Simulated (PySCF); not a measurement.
**Steps of a relaxation of [Sm(SH)3(NH3)]−**

[Sm(SH)3(NH3)]− (singlet in the valence; each metal's 4f electrons, 6 of them, lie in its core potential, out of spins and levels). PySCF 2.14.0, RKS PBE0, Sm lcecp-0-SVP with ECP52, S def2-SVP, H def2-SVP, N def2-SVP; non-relativistic Hamiltonian with scalar-relativistic core potentials where named; density fitting; no spin-orbit coupling. Origin of the start: template. Columns: position (Å) and force (eV/Å). Energies are counted from the last step; some of the 53 steps are shown. Forces carry noise of the integration grid, about 0.01 to 0.03 eV/Å.

Run from Python with OMP_NUM_THREADS=2. Where DIIS fails, smearing, a level shift and second-order steps follow.
It took 6.5 min on 2 threads of AMD EPYC 7B13 (Zen 3) (shared host), from the converged density of the start.

```xyz
11
step 0  E = 0.415 eV
Sm   -0.1029    0.1089   -0.1109     0.56   -0.58    0.61
S     1.5741    1.7859    1.5661    -0.26    0.47   -0.25
H     2.2953    0.9150    2.2873     0.05   -0.27    0.05
S    -1.7799   -1.5681    1.5661     0.01   -0.19   -0.36
H    -2.5011   -0.6972    2.2873    -0.08    0.27    0.17
S     1.5741   -1.5681   -1.7878     0.01    0.37   -0.20
H     1.2339   -2.8201   -1.4477    -0.18   -0.21    0.11
N    -1.6718    1.6778   -1.6798    -0.16    0.23   -0.17
H    -2.2850    2.2910   -1.1427    -0.02    0.00    0.06
H    -1.1348    2.2910   -2.2929     0.06    0.01   -0.02
H    -2.2850    1.1408   -2.2929     0.01   -0.10    0.01
```

```xyz
11
step 17  E = 0.024 eV
Sm    0.1209   -0.2414    0.1754     0.02    0.05    0.00
S     1.1448    2.1918    1.4279     0.00   -0.03    0.00
H     2.0854    1.6216    2.2176    -0.02    0.01   -0.03
S    -2.2164   -1.5705    1.2478    -0.01   -0.03   -0.01
H    -2.3270   -0.6253    2.2097     0.00    0.03    0.03
S     1.4506   -1.5402   -2.0429     0.02    0.01    0.01
H     0.5979   -2.5897   -1.9879    -0.02   -0.02    0.00
N    -1.3306    1.4122   -1.4053    -0.04    0.03   -0.05
H    -1.8449    2.1150   -0.8752     0.02   -0.01    0.02
H    -0.7475    1.9077   -2.0789     0.02   -0.02    0.02
H    -2.0159    0.8753   -1.9361     0.02   -0.01    0.02
```

```xyz
11
step 35  E = 0.015 eV
Sm   -0.0251   -0.3470    0.1774    -0.02    0.01    0.02
S     0.8705    2.1833    1.3155     0.03   -0.02    0.02
H     2.0673    1.7316    1.7579    -0.01    0.02   -0.02
S    -2.2794   -1.7358    1.3596     0.01    0.00    0.00
H    -2.3758   -0.7966    2.3305     0.00    0.01    0.00
S     1.5563   -1.6158   -1.8862     0.01    0.00   -0.02
H     0.6730   -2.6318   -2.0277    -0.01   -0.02    0.00
N    -1.3031    1.4687   -1.3784     0.00   -0.01    0.01
H    -1.6632    2.1895   -0.7537     0.00    0.01    0.00
H    -0.5550    1.8998   -1.9203     0.01    0.01   -0.01
H    -2.0483    1.2106   -2.0225     0.00   -0.01    0.00
```

Question: Where does the relaxation end?

Answer: It stopped unconverged at step 52:
```xyz
11
step 52  E = 0
Sm   -0.0585   -0.3114    0.3190
S     0.9220    2.1318    1.5553
H     2.2292    1.8079    1.4049
S    -2.3476   -1.7880    1.3301
H    -2.6231   -0.9107    2.3308
S     1.4896   -1.3887   -1.8819
H     0.6639   -2.4605   -1.9814
N    -1.2621    1.4230   -1.3590
H    -1.5681    2.2528   -0.8505
H    -0.4975    1.7057   -1.9720
H    -2.0307    1.0946   -1.9431
```
